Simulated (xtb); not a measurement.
xtb input (GFN2-xTB):

```bash
xtb mol.xyz --gfn 2 --ohess tight --chrg 0 --uhf 1
```
mol.xyz:
```
4

W      0.11009207    -0.00575513     0.08789901
O      1.65579532    -0.49213299    -0.35250062
O     -0.68076498    -0.78948672     1.39376109
Cl    -1.01112603     1.32412254    -1.05795091
```

Output:

```
-----------------------------------------------------------
     |                   =====================                   |
     |                           x T B                           |
     |                   =====================                   |
     |                         S. Grimme                         |
     |          Mulliken Center for Theoretical Chemistry        |
     |                    University of Bonn                     |
      -----------------------------------------------------------

   xtb is free software: you can redistribute it and/or modify it under
   the terms of the GNU Lesser General Public License as published by
   the Free Software Foundation, either version 3 of the License, or
   (at your option) any later version.

   xtb is distributed in the hope that it will be useful,
   but WITHOUT ANY WARRANTY; without even the implied warranty of
   MERCHANTABILITY or FITNESS FOR A PARTICULAR PURPOSE.  See the
   GNU Lesser General Public License for more details.

   Cite this work as:
   * C. Bannwarth, E. Caldeweyher, S. Ehlert, A. Hansen, P. Pracht,
     J. Seibert, S. Spicher, S. Grimme, WIREs Comput. Mol. Sci., 2020, 11,
     e01493. DOI: 10.1002/wcms.1493

   for GFN2-xTB:
   * C. Bannwarth, S. Ehlert and S. Grimme., J. Chem. Theory Comput., 2019,
     15, 1652-1671. DOI: 10.1021/acs.jctc.8b01176
   for GFN1-xTB:
   * S. Grimme, C. Bannwarth, P. Shushkov, J. Chem. Theory Comput., 2017,
     13, 1989-2009. DOI: 10.1021/acs.jctc.7b00118
   for GFN0-xTB:
   * P. Pracht, E. Caldeweyher, S. Ehlert, S. Grimme, ChemRxiv, 2019, preprint.
     DOI: 10.26434/chemrxiv.8326202.v1
   for GFN-FF:
   * S. Spicher and S. Grimme, Angew. Chem. Int. Ed., 2020, 59, 15665-15673.
     DOI: 10.1002/anie.202004239

   for ALPB and GBSA implicit solvation:
   * S. Ehlert, M. Stahn, S. Spicher, S. Grimme, J. Chem. Theory Comput.,
     2021, 17, 4250-4261. DOI: 10.1021/acs.jctc.1c00471

   for ddCOSMO and CPCM-X implicit solvation:
   * M. Stahn, S. Ehlert, S. Grimme, J. Phys. Chem. A,
     2023, XX, XXXX-XXXX. DOI: 10.1021/acs.jpca.3c04382

   for DFT-D4:
   * E. Caldeweyher, C. Bannwarth and S. Grimme, J. Chem. Phys., 2017,
     147, 034112. DOI: 10.1063/1.4993215
   * E. Caldeweyher, S. Ehlert, A. Hansen, H. Neugebauer, S. Spicher,
     C. Bannwarth and S. Grimme, J. Chem. Phys., 2019, 150, 154122.
     DOI: 10.1063/1.5090222
   * E. Caldeweyher, J.-M. Mewes, S. Ehlert and S. Grimme, Phys. Chem. Chem. Phys.
     2020, 22, 8499-8512. DOI: 10.1039/D0CP00502A

   for sTDA-xTB:
   * S. Grimme and C. Bannwarth, J. Chem. Phys., 2016, 145, 054103.
     DOI: 10.1063/1.4959605

   in the mass-spec context:
   * V. Asgeirsson, C. Bauer and S. Grimme, Chem. Sci., 2017, 8, 4879.
[...]
 q only:       -2.585       0.565       2.726       3.522       2.148      -0.141
  q+dip:       -2.361       0.947       2.487       2.920       2.461      -0.126
   full:       -2.522       1.053       2.643       3.119       2.682      -0.122

           -------------------------------------------------
          |                Geometry Summary                 |
           -------------------------------------------------

      molecular mass/u    :      251.2935250
   center of mass at/Å    :       -0.0161118       0.0732754      -0.0161307
  moments of inertia/u·Å² :        0.6796352E+02   0.1743356E+03   0.2422148E+03
rotational constants/cm⁻¹ :        0.2480394E+00   0.9669645E-01   0.6959787E-01

 * 3 selected distances

     #   Z          #   Z                                           value/Å
     1  74 W        2   8 O                                       1.6797441 (min)
     1  74 W        3   8 O                                       1.6797822
     1  74 W        4  17 Cl                                      2.1344173 (max)

 * 2 distinct bonds (by element types)

   Z      Z             #   av. dist./Å        max./Å        min./Å
   8 O   74 W           2     1.6797631     1.6797822     1.6797441
  17 Cl  74 W           1     2.1344173     2.1344173     2.1344173

           -------------------------------------------------
          |               Frequency Printout                |
           -------------------------------------------------
 projected vibrational frequencies (cm⁻¹)
eigval :       -0.00    -0.00    -0.00     0.00     0.00     0.00
eigval :       24.07   152.10   228.17   379.91   826.34   850.84
 reduced masses (amu)
   1: 58.75   2: 90.99   3:133.64   4: 62.41   5:116.73   6: 47.26   7: 56.16   8: 43.31
   9: 29.37  10: 57.59  11: 22.80  12: 34.88
 IR intensities (km·mol⁻¹)
   1:  3.58   2:  0.87   3:  0.40   4:  2.36   5:  0.14   6:  4.75   7: 26.02   8:  5.18
   9: 32.84  10: 24.35  11: 29.01  12: 43.93
 Raman intensities (Ä⁴*amu⁻¹)
   1:  0.00   2:  0.00   3:  0.00   4:  0.00   5:  0.00   6:  0.00   7:  0.00   8:  0.00
   9:  0.00  10:  0.00  11:  0.00  12:  0.00
 output can be read by thermo (or use thermo option).
 writing <g98.out> molden fake output.
 recommended (thermochemical) frequency scaling factor: 1.0
           -------------------------------------------------
          |             Thermodynamic Functions             |
           -------------------------------------------------

c2v symmetry found (for desy threshold:  0.10E+00) used in thermo
Note: The following floating-point exceptions are signalling: IEEE_UNDERFLOW_FLAG IEEE_DENORMAL
normal termination of xtb

          ...................................................
          :                      SETUP                      :
          :.................................................:
          :  # frequencies                           6      :
          :  # imaginary freq.                       0      :
          :  linear?                             false      :
          :  only rotor calc.                    false      :
          :  symmetry                              c2v      :
          :  rotational number                       2      :
          :  scaling factor                  1.0000000      :
          :  rotor cutoff                   50.0000000 cm⁻¹ :
          :  imag. cutoff                  -20.0000000 cm⁻¹ :
          :.................................................:

    mode    ω/cm⁻¹     T·S(HO)/kcal·mol⁻¹    T·S(FR)/kcal·mol⁻¹   T·S(vib)
   ------------------------------------------------------------------------
       1     24.07    -1.86844 (  5.09%)    -1.27189 ( 94.91%)    -1.30228
       2    152.10    -0.78884 ( 98.85%)    -0.72677 (  1.15%)    -0.78812
       3    228.17    -0.56448 ( 99.77%)    -0.60669 (  0.23%)    -0.56457
   ------------------------------------------------------------------------

   temp. (K)  partition function   enthalpy   heat capacity  entropy
                                   cal/mol     cal/K/mol   cal/K/mol   J/K/mol
 298.15  VIB   32.4                 1577.282      7.422     10.301
         ROT  0.647E+05              888.752      2.981     24.995
         INT  0.210E+07             2466.034     10.403     35.296
         TR   0.385E+28             1481.254      4.968     42.445
         TOT                        3947.2881    15.3711    77.7417   325.2714

       T/K    H(0)-H(T)+PV         H(T)/Eh          T*S/Eh         G(T)/Eh
   ------------------------------------------------------------------------
    298.15    0.629040E-02    0.118980E-01    0.369376E-01   -0.250397E-01
   ------------------------------------------------------------------------

         :::::::::::::::::::::::::::::::::::::::::::::::::::::
         ::                  THERMODYNAMIC                  ::
         :::::::::::::::::::::::::::::::::::::::::::::::::::::
         :: total free energy         -15.152865144653 Eh   ::
         ::.................................................::
         :: total energy              -15.127825490294 Eh   ::
         :: zero point energy           0.005607551898 Eh   ::
         :: G(RRHO) w/o ZPVE           -0.030647206256 Eh   ::
         :: G(RRHO) contrib.           -0.025039654359 Eh   ::
         :::::::::::::::::::::::::::::::::::::::::::::::::::::

optimized geometry written to: xtbopt.xyz

           -------------------------------------------------
          | TOTAL ENERGY              -15.127825490294 Eh   |
          | TOTAL ENTHALPY            -15.115927534335 Eh   |
          | TOTAL FREE ENERGY         -15.152865144653 Eh   |
          | GRADIENT NORM               0.000078603677 Eh/α |
          | HOMO-LUMO GAP               2.037860553869 eV   |
           -------------------------------------------------

------------------------------------------------------------------------
------------------------------------------------------------------------
 total:
 SCF:
 ANC optimizer:
 analytical hessian:
```
